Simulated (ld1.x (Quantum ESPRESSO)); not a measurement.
# What one change does to a pseudopotential (Am, TM)

```
Element                 : Am (Z = 95)
Generator               : ld1.x (Quantum ESPRESSO) 7.5
Type                    : norm-conserving Troullier–Martins (Kleinman–Bylander form)
Functional              : LDA (PZ)
Relativity              : scalar-relativistic
Frozen core             : [Xe] 4f14 5d10
Valence charge          : 17
Reference configuration : 5f7 6s2 6p6 6d0.5 7s1.5 7p0
Partial waves           : 6p (bound): rc 1.80 bohr; 6d (bound): rc 4.20 bohr; 5f (bound): rc 0.95 bohr; 6s (bound): rc 1.45 bohr
Local potential         : the s channel
Core correction         : none
```

Occupied shells without a wave of their own: 7s. They enter only through the test configuration that unscreens the potential.

All-electron outer shells of the reference configuration (LDA (PZ), scalar-relativistic, ld1.x):

```tsv
shell	level (eV)	outermost node (bohr)	outermost maximum (bohr)
5p	-232.52	0.39	0.67
5d	-110.96	0.41	0.75
6s	-50.79	0.73	1.26
6p	-22.77	0.83	1.52
7s	-3.99	1.66	3.39
5f	-2.43	0.41	0.96
6d	-1.24	1.01	2.48
7p	-1.00	2.15	5.19
```

Change: wave 6s (bound): rc 1.45 bohr becomes 6s (bound): rc 1.66 bohr.

Cutoffs: the cutoffs (Ry, on a coarse ladder) from which the occupation-weighted sum of valence levels, in a spherical-Bessel basis at the reference potential, stays within 10 and 1 mRy of its value at 400 Ry; they do not see the model core or the augmentation charge, which bear on the density cutoff. Errors are all-electron minus pseudo energies relative to the spin-unpolarised reference configuration.

Problem. How do hardness, ghosts and transferability respond?

Solution. The potential gets neither clearly harder nor softer (200 Ry and 260 Ry → 200 Ry and 260 Ry); of the 8 tests that both files solve, the error grows in 6 and shrinks in 0 by more than 15 % and 0.3 meV (median size 132.4 → 238.5 meV); the range in which the s phases agree narrows (upper end 1.1 → -0.5); neither file shows a bound ghost at the reference potential, the only one tested. More of the atom is replaced by a form fitted at one configuration, so other configurations suffer.

| quantity | base | changed |
| --- | --- | --- |
| cutoff, loose | 200 Ry | 200 Ry |
| cutoff, tight | 260 Ry | 260 Ry |
| loose cutoff by channel (10 mRy a level) | p 25 Ry, d 8 Ry, f 180 Ry, s 55 Ry | p 25 Ry, d 8 Ry, f 180 Ry, s 50 Ry |
| bound ghosts | none | none |
| largest miss of a reference level, eV | 0.05 | 0.12 |
| tests counted (converged, no solver errors) | 8 of 9 | 8 of 9 |
| error for 5f7 6s2 6p6 6d0 7s2 7p0, meV [ΔE -1.37 eV] | +29 | +61 |
| error for 5f7 6s2 6p6 6d0 7s1 7p0, meV [ΔE 5.28 eV] | -41 | -84 |
| error for 5f7 6s2 6p6 6d0 7s0 7p0, meV [ΔE 17.42 eV] | -155 | -321 |
| error for 5f7 6s2 6p5 6d0 7s2 7p0, meV [ΔE 26.32 eV] | +4.8 | +59 |
| error for 5f8 6s2 6p6 6d0 7s0 7p0, meV [ΔE 6.93 eV] | -162 | -248 |
| error for 5f7 6s2 6p6 6d1 7s0 7p0, meV [ΔE 7.69 eV] | -110 | -229 |
| error for 5f7 6s2 6p6 6d0.5 7s1.5 7p0 (spin-polarised), meV [ΔE -6.04 eV] | +6274 | +6254 |
| error for 5f7 6s2 6p6 6d0 7s2 7p0 (spin-polarised), meV [ΔE -7.06 eV] | +6248 | +6244 |
| s: phases at 4.55 bohr within 0.05 rad from the reference energy up to (Ry; the scan ends near 5) | 1.1 | -0.5 |
| p: phases at 4.55 bohr within 0.05 rad from the reference energy up to (Ry; the scan ends near 5) | n/a | n/a |
| d: phases at 4.55 bohr within 0.05 rad from the reference energy up to (Ry; the scan ends near 5) | 0.8 | 0.8 |
| f: phases at 4.55 bohr within 0.05 rad from the reference energy up to (Ry; the scan ends near 5) | 2.5 | 2.6 |

Base: Tests not counted: 5f7 6s2 6p6 6d0 7s1 7p1 (solver errors, printed error -2188 eV). These tests converged, but a pseudo level misses the all-electron one widely, so the file describes the atom poorly there or has found another state: 5f8 6s2 6p6 6d0 7s0 7p0: empty 7p by 2.7 eV. Changed file: Tests not counted: 5f7 6s2 6p6 6d0 7s1 7p1 (pseudo-atom not self-consistent, printed error -2198 eV). These tests converged, but a pseudo level misses the all-electron one widely, so the file describes the atom poorly there or has found another state: 5f8 6s2 6p6 6d0 7s0 7p0: empty 7p by 2.7 eV.

The phases are scanned on a grid, which can step over a narrow ghost, so a range of agreement may be shorter than given.

Time and hardware: of two timed runs behind this, the shorter needed 4.7 s of wall time and the longer 6.1 s, on one thread (processor not recorded).
